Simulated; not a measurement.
Reaction (redistribution): `C[O][GeH]([CH3])[SeH]` + `CC(C)(C)[NH][Zr]([F])([F])[F]` → `C[O][GeH]([CH3])[NH]C(C)(C)C` + `[F][Zr]([F])([F])[SeH]`

Gas-phase electronic energies from the program, PBE0-D4/def2-TZVP geometries. CCSD(T)/CBS adds triple-zeta CCSD(T) − MP2 to the extrapolated MP2 energy (def2 sets, frozen cores). Functionals use def2-TZVPP. Elements past krypton have def2 core potentials. For Ge, Se, Zr outer-core shells are correlated without core-valence functions, which leaves a few kJ/mol of doubt a bond. Scalar relativity is left out up to krypton. Each species was taken in one conformer, which may not be the lowest.

`C[O][GeH]([CH3])[SeH]`:

Z-matrix (Å, degrees):
```
C
O 1 1.406
H 1 1.098 2 112.2
H 1 1.097 2 111.9 3 122.1
H 1 1.092 2 108.0 3 -118.9
Ge 2 1.779 1 119.6 3 -65.1
Se 6 2.363 2 110.3 1 -56.8
C 6 1.945 2 110.2 1 64.5
H 6 1.533 2 103.4 1 -171.9
H 7 1.468 6 92.6 2 95.1
H 8 1.091 6 110.3 2 -63.9
H 8 1.090 6 109.8 2 176.1
H 8 1.091 6 109.5 2 56.0
```

`CC(C)(C)[NH][Zr]([F])([F])[F]`:

Cartesian coordinates in Å:
```
C -0.970 0.917 -0.449
C 0.020 0.253 0.503
C -0.716 -0.255 1.740
C 1.098 1.254 0.908
N 0.633 -0.873 -0.202
Zr 0.301 -1.507 -2.082
F 1.436 -3.015 -2.334
F 0.703 -0.100 -3.318
F -1.547 -1.965 -2.292
H -1.457 1.768 0.030
H -0.464 1.298 -1.343
H -1.759 0.220 -0.749
H -1.186 0.569 2.283
H -1.491 -0.971 1.457
H -0.023 -0.754 2.423
H 1.627 1.623 0.028
H 1.828 0.786 1.574
H 0.663 2.107 1.435
H 1.304 -1.355 0.388
```

`C[O][GeH]([CH3])[NH]C(C)(C)C`:

Cartesian coordinates in Å:
```
C -1.987 2.058 -1.677
O -1.114 1.560 -0.700
Ge 0.338 0.646 -1.234
C 1.706 1.884 -1.843
N 1.010 -0.272 0.183
C 0.231 -1.115 1.092
C -0.793 -1.903 0.286
C 1.195 -2.081 1.774
C -0.487 -0.271 2.146
H -1.556 2.904 -2.229
H -2.278 1.291 -2.410
H -2.897 2.411 -1.184
H -0.164 -0.300 -2.344
H 1.333 2.477 -2.679
H 2.593 1.340 -2.172
H 1.982 2.562 -1.034
H 1.716 0.250 0.685
H -1.528 -1.238 -0.175
H -0.305 -2.484 -0.500
H -1.335 -2.591 0.938
H 1.958 -1.532 2.335
H 1.701 -2.702 1.032
H 0.668 -2.731 2.477
H 0.237 0.295 2.740
H -1.161 0.441 1.664
H -1.064 -0.898 2.831
```

`[F][Zr]([F])([F])[SeH]`:

```xyz
6

F    -0.984   -0.217   -1.778
Zr    0.301    0.231   -0.466
F     2.057   -0.063   -1.089
F     0.024    2.042    0.000
Se   -0.014   -1.264    1.612
H    -1.383   -0.729    1.720
```

| species | PBE energy (Eh) |
| --- | --- |
| `C[O][GeH]([CH3])[SeH]` | -4634.04286 |
| `CC(C)(C)[NH][Zr]([F])([F])[F]` | -559.75971 |
| `C[O][GeH]([CH3])[NH]C(C)(C)C` | -2445.22252 |
| `[F][Zr]([F])([F])[SeH]` | -2748.56655 |

Task: Work out ΔE.

Result: ΔE = (-2445.22252) + (-2748.56655) − (-4634.04286) − (-559.75971) = 0.01350 Eh = +35.4 kJ/mol. CCSD(T)/CBS gives +30.3 kJ/mol.

Largest T1 diagnostic among the species: 0.016.

In def2-TZVPP, CCSD(T) changes the Hartree–Fock value by +5.0 kJ/mol (the triples alone add −0.3 kJ/mol) and MP2 changes it by +7.0 kJ/mol.

Wall times of runs on species here (6 to 26 atoms): PBE0-D4/def2-TZVPP single point (4 runs), 1.9 to 15 s each on 2 to 6 threads, plus one NVIDIA H100 GPU for 3 of the runs; PBE0-D4/def2-TZVP relaxation (4 runs), 14 s to 1.9 min each on 2 to 6 threads, plus one NVIDIA H100 GPU for 3 of the runs; CCSD(T)/def2-TZVPP single point (4 runs), 23 s to 4.4 min each on 2 to 6 threads, plus one NVIDIA H100 GPU for 3 of the runs; PBE0-D4/def2-TZVP vibrational analysis, 1.7 min on 4 threads. They ran on AMD EPYC 7R13 or Arm Neoverse V1 (where recorded). Some hosts and some GPUs were shared, and the program was a development build.
